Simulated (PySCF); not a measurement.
Isomers of C8H18GaN, from PySCF 2.14.0, PBE0-D3(BJ)/def2-SVP geometry optimisation, gas phase. One conformer each, no zero-point energy, no frequencies.

**Question.** Which is lowest in electronic energy at this level?
A. `[CH2:1]=[CH:2][CH2:3][C@@H:4]1[CH2:5][CH2:6][GaH2-:7][N+:8]1([CH3:9])[CH3:10]` with C1–C2–C3–C4 119°, C2–C3–C4–C5 -72°, C3–C4–C5–C6 176°, C4–C5–C6–Ga7 38°, C5–C6–Ga7–N8 -12°, C6–Ga7–N8–C9 104°: A = 1695, B = 572.4, C = 487.7 MHz, dipole 4.18 D
B. Ga(NCMe)Et3 (`CC#[N]->[Ga]([CH2]C)([CH2]C)[CH2]C`): A = 844.2, B = 661.1, C = 658.8 MHz, dipole 6.72 D
C. `C[CH2][Ga](<-[C-]#[N+]C)([CH2]C)[CH2]C` (Ga(CNMe)Et3): A = 839.6, B = 649.2, C = 648.7 MHz, dipole 6.67 D

**Answer.** B. That is Ga(NCMe)Et3, `CC#[N]->[Ga]([CH2]C)([CH2]C)[CH2]C`, 5.8 kcal/mol below the next.

| SMILES | mapped SMILES | E (Eh) | relative (kcal/mol) | relative (kJ/mol) | dipole (D) |
| --- | --- | --- | --- | --- | --- |
| CC#[N]->[Ga]([CH2]C)([CH2]C)[CH2]C | – | -2294.08562 | 0.0 | 0.0 | 6.72 |
| C=CC[C@@H]1C[CH2][GaH2-][N+]1(C)C | [CH2:1]=[CH:2][CH2:3][C@@H:4]1[CH2:5][CH2:6][GaH2-:7][N+:8]1([CH3:9])[CH3:10] | -2294.07630 | 5.8 | 24.5 | 4.18 |
| C[CH2][Ga](<-[C-]#[N+]C)([CH2]C)[CH2]C | – | -2294.05379 | 20.0 | 83.6 | 6.67 |

Time and hardware: 3 timed runs behind this (PBE0-D3(BJ)/def2-SVP geometry optimisation; inputs of 28 atoms) needed 3.2 to 12 min of wall time each, on 1 to 2 threads of various AMD EPYC, Arm Neoverse and Intel Xeon processors. The hosts were shared with other jobs, which can slow a run.
